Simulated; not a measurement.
Two members of one family (B2H6-nXn), computed with an electronic-structure code in the gas phase. The two geometries come from different levels. Binding counts from free atoms in the multiplicity of their measured ground term, without zero-point energy. The structures are stationary points that may keep the symmetry of their start.

First: diborane mono OMe (singlet, charge 0, r2SCAN-D4/def2-SVP geometry).

Cartesian coordinates in Å:
```
B 0.7248 0.7765 -0.0704
O 1.0039 -0.2982 -0.8564
C 0.1707 -1.4366 -0.9128
H 1.4905 1.7060 -0.0835
H -0.5793 1.2682 -0.2279
B -0.7295 0.8944 0.9975
H -1.5260 -0.0065 1.0475
H -0.8585 1.9007 1.6445
H 0.4496 0.4418 1.2641
H 0.0711 -1.9113 0.0789
H -0.8404 -1.1776 -1.2732
H 0.6231 -2.1574 -1.6083
```

```
                 level  HOMO (eV)  LUMO (eV)  gap (eV)  binding per atom (eV)
       PBE-D4/def2-SVP      -7.26      -0.95      6.30                   3.80
  r2SCAN-D4/def2-TZVPD      -7.65      -0.77      6.87                   3.74
     PBE0-D4/def2-TZVP      -8.80      -0.11      8.69                   3.72
  r2SCAN0-D4/def2-TZVP      -9.01       0.10      9.11                   3.70
CAM-B3LYP-D4/def2-TZVP     -10.22       1.00     11.22                   3.74
```

Second: diborane 1,2-di Me (singlet, charge 0, B3LYP-D4/def2-SVP geometry).

```xyz
14

B     0.2885   -0.9423   -0.6174
C     1.7317   -0.6983   -0.0162
H     0.0753   -1.8643   -1.3667
H    -0.2139    0.1390   -1.2159
B    -1.1313    0.1089   -0.2475
C    -1.0557    1.3664    0.7098
H    -2.1674   -0.2029   -0.7821
H    -0.6606   -1.0039    0.3180
H     2.0620   -1.5895    0.5447
H     1.8076    0.1722    0.6536
H     2.4629   -0.5648   -0.8317
H    -1.7721    1.2513    1.5419
H    -1.3655    2.2752    0.1656
H    -0.0615    1.5530    1.1439
```

Estimate the same table for the second.


| level | HOMO (eV) | LUMO (eV) | gap (eV) | binding per atom (eV) |
| --- | --- | --- | --- | --- |
| PBE-D4/def2-SVP | -7.29 | -1.22 | 6.07 | 3.82 |
| r2SCAN-D4/def2-TZVPD | -7.71 | -0.97 | 6.74 | 3.78 |
| PBE0-D4/def2-TZVP | -8.79 | -0.30 | 8.49 | 3.78 |
| r2SCAN0-D4/def2-TZVP | -8.99 | -0.10 | 8.89 | 3.76 |
| CAM-B3LYP-D4/def2-TZVP | -10.26 | 0.86 | 11.11 | 3.78 |

Wall-clock times: PBE-D4/def2-SVP single point (2 runs, 12 to 14 atoms), 0.6 to 0.75 s each; CAM-B3LYP-D4/def2-TZVP single point (2 runs, 12 to 14 atoms), 1.3 to 1.5 s each; r2SCAN0-D4/def2-TZVP single point (2 runs, 12 to 14 atoms), 1.7 to 2.2 s each; PBE0-D4/def2-TZVP single point (6 runs, 12 to 14 atoms), 1.1 to 5 s each; r2SCAN-D4/def2-SVP relaxation (12 atoms), 6 s; B3LYP-D4/def2-SVP relaxation (14 atoms), 8 s; r2SCAN-D4/def2-TZVPD single point (4 runs, 12 to 14 atoms), 2.3 to 19 s each. They ran on 4 threads of Arm Neoverse V2 or Intel Xeon Platinum 8559C. This isn't a like-for-like benchmark. The hosts were shared, so the times are rough. The program was a development build.
